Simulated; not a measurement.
Consider the redistribution: `C[SiH]([SiH3])[SbH2]` + `O[AsH2]` → `C[SiH]([SiH3])[AsH2]` + `[OH][SbH2]`.

Computed with an electronic-structure code on PBE0-D4/def2-TZVP structures; ΔE is electronic, products minus reactants. CCSD(T)/CBS is the MP2 limit (def2-TZVPP, def2-QZVPP) plus CCSD(T) − MP2 in def2-TZVPP, frozen cores. def2 core potentials past Kr. For As, Sb outer-core shells are correlated without core-valence functions, which leaves a few kJ/mol of doubt a bond. Scalar relativity is left out up to krypton.

```
               species  CCSD(T)/CBS(def2) energy (Eh)
`C[SiH]([SiH3])[SbH2]`                     -861.64112
             `O[AsH2]`                    -2311.97217
`C[SiH]([SiH3])[AsH2]`                    -2856.64171
          `[OH][SbH2]`                     -316.98030
```

Work out ΔE.

ΔE = (-2856.64171) + (-316.98030) − (-861.64112) − (-2311.97217) = -0.00872 Eh = -22.9 kJ/mol.

Largest T1 diagnostic among the species: 0.014.

Wall-clock times of runs on species here (5 to 13 atoms): PBE0-D4/def2-TZVPP single point (4 runs), 1.1 to 8 s each; CCSD(T)/def2-TZVPP single point (4 runs), 9 s to 10 min each. They ran on 2 to 4 threads of various Arm Neoverse processors. The hosts were shared, and the program was a development build.
